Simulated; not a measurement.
CH₅Si, charge +1, quintet, at a GFN2-xTB geometry of the parent state (a state made from the parent by changing its charge; the spin is typed, not shown lowest); the program with HF/aug-cc-pVDZ.

Here is a job for the program.
Input:
```yaml
crystal:
  periodic: [false, false, false]
  atoms:
    - {symbol: C, position_ang: [-1.19476327, -0.17728813, -0.00476788]}
    - {symbol: Si, position_ang: [0.65173023, 0.09563058, 0.00161264]}
    - {symbol: H, position_ang: [-1.69142313, 0.43023253, -0.76799749]}
    - {symbol: H, position_ang: [-1.45326107, -1.22436311, -0.19855561]}
    - {symbol: H, position_ang: [-1.64389183, 0.09463170, 0.95500504]}
    - {symbol: H, position_ang: [1.23079025, 1.43340636, 0.03633281]}
    - {symbol: H, position_ang: [1.60214217, -1.00900686, -0.01875446]}
basis:
  gaussian:
    orbitals: aug-cc-pVDZ
hamiltonian:
  xc: hf
total_charge: 1
magnetization: {spin_polarized: true, initial_magnetization: 4}
```

Output, abridged:

```
Functional definition: HF
1048 factors; their error is unknown
mean field evaluation 1: about -8945.8084 eV, gradient 2.8e1 eV
mean field evaluation 2: about -8950.1371 eV, gradient 1.3e1 eV
mean field evaluation 4: about -8951.6780 eV, gradient 1.4e0 eV
mean field evaluation 8: about -8951.8120 eV, gradient 2.4e-1 eV
mean field evaluation 16: about -8952.1403 eV, gradient 1.9e-5 eV
mean field evaluation 32: about -8952.1382 eV, gradient 8.4e-2 eV
mean field evaluation 64: about -8942.8717 eV, gradient 1.0e1 eV
mean field evaluation 96: about -8948.3033 eV, gradient 2.7e0 eV
mean field evaluation 128: about -8952.1403 eV, gradient 1.3e-3 eV
mean field -8952.14026405 eV, -328.9850867251 hartree, gradient 2.0e-5 eV, S^2 6.020166; 1 other end points of the search recorded, 0 dependent functions left out
reference -8952.14026405 eV, -328.9850867251 hartree; 14, 10 occupied and 81, 85 virtual orbitals, 1048 factors
Total energy: -8952.14026405 eV, -328.9850867251 hartree
```
